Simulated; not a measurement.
Reaction (formal hydrolysis of the Si–S bond): `C#C[SiH2]S` + H₂O → `C#C[SiH2]O` + H₂S

Computed with an electronic-structure code on PBE0-D4/def2-TZVP structures; ΔE is electronic, products minus reactants. CCSD(T)/CBS adds triple-zeta CCSD(T) − MP2 to the extrapolated MP2 energy (def2 sets, frozen cores). This one scheme is used for every species. Functionals use def2-TZVPP. One conformer a species, not always the lowest.

```json
{"species": "`C#C[SiH2]S`", "B97M-V energy (Eh)": "-766.14609"}
{"species": "H₂O", "B97M-V energy (Eh)": "-76.43622"}
{"species": "`C#C[SiH2]O`", "B97M-V energy (Eh)": "-443.29530"}
{"species": "H₂S", "B97M-V energy (Eh)": "-399.30186"}
```

Q: Work out ΔE.

A: ΔE = (-443.29530) + (-399.30186) − (-766.14609) − (-76.43622) = -0.01485 Eh = -39.0 kJ/mol. CCSD(T)/CBS gives -34.4 kJ/mol.

Largest T1 diagnostic among the species: 0.012.

Leaving LDA and LC-ωPBE aside and taking each functional with its dispersion term where it has one, the values, not all of them listed here, spread over 21.7 kJ/mol, from CAM-B3LYP-D4 to revPBE-D4. LDA lies −3.4 kJ/mol from PBE without D4. At CCSD(T), def2-SVP lies −5.8 kJ/mol from the extrapolated value and def2-TZVPP −4.9 kJ/mol.

Wall-clock times of runs on species here (3 to 8 atoms): revPBE-D4/def2-TZVPP single point (4 runs), 0.15 to 2.3 s each; PBE0-D4/def2-TZVP vibrational analysis (4 runs), 0.8 s to 2 min each. They ran on 2 threads of Arm Neoverse V1 (where recorded). Some hosts were shared with other jobs. The program was a development build.
